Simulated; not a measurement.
The structure below was handed to an optimiser as a first guess. Al(Me)(OiPr) (intended: SMILES [CH3][Al][O]C(C)C), reference geometry (rough xTB geometry).

```xyz
16

Al     0.5489     0.1332     1.8691
C     -0.1092     1.4384     3.2992
H     -0.5576     0.9160     4.1472
H     -0.8528     2.1442     2.9195
H      0.7294     2.0252     3.6863
O      0.0953    -0.0908     0.2932
C     -0.2867    -0.2735    -1.0443
C     -0.5335    -1.7554    -1.3100
C      0.7923     0.2816    -1.9704
H     -1.2217     0.2842    -1.2042
H      0.3799    -2.3185    -1.1277
H     -0.8501    -1.9098    -2.3389
H     -1.3076    -2.1271    -0.6417
H      0.9524     1.3369    -1.7614
H      1.7272    -0.2523    -1.8047
H      0.4935     0.1679    -3.0110
```
Charge 0, spin multiplicity 2.

Problem. Where does a relaxation with PBE0/def2-TZVP, unrestricted take it?

Solution. After 40 energy evaluations the energy has fallen by 16.28 kJ/mol and the intended bonds are there. The end point (C1): very flat minimum (lowest mode 8i cm⁻¹; its symmetry is not resolved).

Final geometry:
Distances (Å): Al1–C2 1.969, Al1–O6 1.695, C2–H3 1.095, C2–H4 1.095, C2–H5 1.091, O6–C7 1.401, C7–C8 1.518, C7–C9 1.519, C7–H10 1.099, C8–H11 1.094, C8–H12 1.093, C8–H13 1.092, C9–H14 1.092, C9–H15 1.095, C9–H16 1.093; angles (°): C2–Al1–O6 114.5, Al1–C2–H3 109.2, Al1–C2–H4 109.2, Al1–C2–H5 112.9, H3–C2–H4 107.8, H3–C2–H5 108.7, H4–C2–H5 108.8, Al1–O6–C7 142.5, O6–C7–C8 110.2, O6–C7–C9 111.6, O6–C7–H10 106.8, C8–C7–C9 111.8, C8–C7–H10 108.1, C9–C7–H10 108.2, C7–C8–H11 110.3, C7–C8–H12 111.0, C7–C8–H13 110.4, H11–C8–H12 108.2, H11–C8–H13 108.4, H12–C8–H13 108.5, C7–C9–H14 110.6, C7–C9–H15 110.4, C7–C9–H16 110.9, H14–C9–H15 108.4, H14–C9–H16 108.2, H15–C9–H16 108.2.

At the end point <S²> = 0.75. Bonds are judged by distance (1.2 times the sum of covalent radii, 1.32 for bridging hydrogen, 1.5 where pieces are held stiffly; atoms across a flat four-ring of two O, N, S or halogen bridges, and doubly bridged s-block atoms, are not joined).
